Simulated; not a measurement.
Starting geometry of a relaxation: Ga2(mu-Cl)2H4 (intended: bonds 4 Cl–Ga, 4 Ga–H), positions of Ga1 and Cl6 exchanged.

```xyz
8

Ga    -0.0033    -1.5977     0.0192
Ga    -1.6305     0.0066     0.0014
Cl     0.0011     1.6023     0.0083
H      2.3771    -0.0007     1.3569
H      2.3461    -0.0126    -1.3750
Cl     1.6295     0.0001    -0.0008
H     -2.3720     0.0041     1.3612
H     -2.3479    -0.0021    -1.3713
```
Charge 0, spin multiplicity 1.

Task: Describe the outcome of relaxing it with PBE-D3(BJ)/def2-TZVP, restricted as run.

Result: After 53 energy evaluations the energy has fallen by 844.6 kJ/mol and it ends as a complex of Cl2Ga2H2 + H2 (closest contact Ga2···H7 2.5 Å), SMILES [Cl][GaH][GaH][Cl].[H][H]; an H2 unit (H4–H7 0.76 Å) sits side-on at Ga2. Against the start: No longer counted as bonds: Ga2–H7 (1.55 → 2.50 Å), Cl3–Cl6 (2.28 → 5.12 Å), H4–Cl6 (1.55 → 2.90 Å), H5–Cl6 (1.55 → 3.15 Å). Newly counted as bonds: Ga1–H5 (3.16 → 1.58 Å), H4–H7 (4.75 → 0.76 Å). The end point (C1): minimum of the loosely bound pieces.

Final geometry:
```xyz
8

Ga     1.2478    -0.5814    -0.9828
Ga    -1.0273     0.2581    -0.5247
Cl    -1.1072     2.4404    -0.6126
H     -0.2107    -0.0315     1.8473
H      2.1223    -0.8098    -2.2732
Cl     2.3188    -1.0595     0.8644
H     -0.9203     0.2137     1.9690
H     -2.4233    -0.4301    -0.2874
```

Another start of this set ends 69.5 kJ/mol lower at this level (the intended structure, bonds 4 Cl–Ga, 4 Ga–H; C2v). Distances between the pieces and their soft modes are only loosely converged. Bonds are judged by distance (1.2 times the sum of covalent radii, 1.32 for bridging hydrogen, 1.5 where pieces are held stiffly; atoms across a flat four-ring of two O, N, S or halogen bridges, and doubly bridged s-block atoms, are not joined).
